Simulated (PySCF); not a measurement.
Series: icosahedral heteroboranes. Gas-phase values, no solvent. Each species was relaxed from one start; no search for lower structures was made at this level. In the def2 sets, heavy atoms carry core potentials.

The numbers are results of PySCF with PBE-D3(BJ)/def2-SVPD // PBE0-D3(BJ)/def2-SVP, not measurements. All candidates: neutral, multiplicity 1. Excitations are Tamm–Dancoff values on a coarser integration grid.

```json
{
 "HOMO": "-7.48 eV",
 "S1 excitation (TDA)": "4.86 eV",
 "HOMO–LUMO gap": "4.69 eV"
}
```

**Question.** Say which member has these values.
A. TeB11H11
B. SB11H11
C. ortho-P2B10H10
D. para-Si2B10H12

**Answer.** C, ortho-P2B10H10. The others give para-Si2B10H12: -7.43 eV, 5.86 eV, 5.85 eV; TeB11H11: -7.62 eV, 4.41 eV, 4.40 eV; SB11H11: -7.91 eV, 5.43 eV, 5.35 eV
